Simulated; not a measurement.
Basis-set extrapolation for `CN[SiH2]F` (PBE0-D4/def2-TZVP geometry, frozen core, the Gaussian-basis code of the program). Multiplicity 1, RHF reference.

```json
{"": "HF", "def2-TZVPP": "-484.370446", "def2-QZVPP": "-484.389789"}
{"": "MP2 correlation", "def2-TZVPP": "-0.763687", "def2-QZVPP": "-0.824331"}
{"": "CCSD(T) correlation", "def2-TZVPP": "-0.824609", "def2-QZVPP": "not run"}
```

Energies in hartree. Use E(X) = E(∞) + A·exp(−7.88·√X) for Hartree–Fock and E(X) = E(∞) + B·X^(−2.97) for correlation, with X = 3 and 4, and add CCSD(T) minus MP2 of the smaller set to the MP2 limit.

Q: What is the CCSD(T) energy at the basis-set limit?

A: HF limit: -484.389789 + (-0.019343) × 0.13774 = -484.39245. MP2 limit: -0.824331 + (-0.060644) × 0.74074 = -0.86925. Higher-order term: -0.824609 − (-0.763687) = -0.06092. Total: -485.32262 hartree, 80.0 kcal/mol below CCSD(T)/def2-TZVPP.

Wall times of runs on this molecule (10 atoms): PBE0-D4/def2-TZVPP single point, 3.2 s; PBE0-D4/def2-TZVP vibrational analysis, 3.2 min. They ran on 2 threads of AMD EPYC 7R13. The hosts were shared with other jobs. The program was a development build.
